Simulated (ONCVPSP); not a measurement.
Scattering properties, ONCV potential for U

- Element: uranium (U)
- Generator: ONCVPSP 4.0.1
- Type: optimised norm-conserving Vanderbilt (ONCV)
- Functional: PBEsol
- Relativity: scalar-relativistic
- Frozen core: [Xe] 4f14
- Valence charge: 24
- Reference configuration: 5d10 5f3 6s2 6p6 6d1 (charge +2)
- Partial waves: 6s: rc 1.80 bohr, ncon 4, nbas 8, qcut 4.7 1/bohr, 2 projectors, debl 1.1 Ha; 6p: rc 2.60 bohr, ncon 3, nbas 7, qcut 6.5 1/bohr, 2 projectors, debl 0.7 Ha; 5d+6d: rc 1.20 bohr, ncon 4, nbas 9, qcut 10.3 1/bohr, 2 projectors; 5f: rc 1.75 bohr, ncon 3, nbas 7, qcut 10.3 1/bohr, 2 projectors, debl 2.5 Ha
- Local potential: polynomial inside 0.95 bohr (lpopt 5, dvloc0 0 Ha)
- Core correction: Teter function fitted to the true core (icmod 2), fcfact 0.45

In the s channel the program set the typed energies aside and used -2.243, 0.250 Ha. In the p channel the program set the typed energies aside and used -1.334, 0.250 Ha.

The phase is arctan(r·R′/R) of the radial function R(r), unwrapped; energies in Ha, scanned from -6 to 5 Ha. A pole is an energy at which the radial function vanishes at the test radius. The pseudo phase is shifted by a multiple of π to meet the all-electron one at the reference energy, and phase errors are pseudo minus all-electron; the curves can meet again beyond the range given. Levels narrower than the energy grid can be missing from the lists of poles.

```csv
channel,radius (bohr),reference energy (Ha),"poles, all-electron","poles, pseudo",unbroken range about the reference energy with phases within 0.05 rad,phase error 1 Ha above the reference energy (rad)
s,1.82,-2.24,-0.98,-0.98,below 2.5,-0.000
p,2.64,-1.33,"-1.05, 2.91","-1.05, 2.85",below 4.0,-0.000
d,1.21,-0.52,-2.34,-2.34,the whole range,-0.000
f,1.78,-0.60,0.12,0.13,the whole range,+0.000
```

Note: ghosts flagged at negative energy: s at -480.7 eV, p at -220.4 eV; GHOST(+) flagged for s at 138.5 eV. A true bound ghost makes a file unfit for plane-wave use.

Phases in the f channel:

```csv
E (Ha),all-electron,pseudo
-5.96,1.366,1.366
-5.68,1.359,1.359
-5.40,1.351,1.351
-5.12,1.343,1.343
-4.84,1.334,1.334
-4.56,1.323,1.323
-4.28,1.311,1.311
-4.00,1.297,1.298
-3.72,1.281,1.281
-3.44,1.262,1.262
-3.16,1.238,1.238
-2.88,1.208,1.208
-2.60,1.169,1.170
-2.32,1.116,1.117
-2.04,1.038,1.039
-1.76,0.912,0.912
-1.48,0.677,0.678
-1.20,0.183,0.183
-0.92,-0.588,-0.587
-0.64,-1.107,-1.107
-0.36,-1.358,-1.358
-0.08,-1.499,-1.498
0.20,-1.594,-1.593
0.48,-1.669,-1.668
0.76,-1.737,-1.736
1.04,-1.807,-1.807
1.32,-1.888,-1.888
1.60,-1.994,-1.994
1.88,-2.148,-2.148
2.16,-2.397,-2.397
2.44,-2.815,-2.813
2.72,-3.375,-3.370
3.00,-3.832,-3.826
3.28,-4.107,-4.101
3.56,-4.269,-4.264
3.84,-4.373,-4.368
4.12,-4.445,-4.439
4.40,-4.498,-4.492
4.68,-4.539,-4.532
4.96,-4.572,-4.565
```

The phases are scanned on a grid, which can step over a narrow ghost, so a range of agreement may be shorter than given.

The ONCVPSP run behind this needed 11 s (wall time) on one thread (processor not recorded).
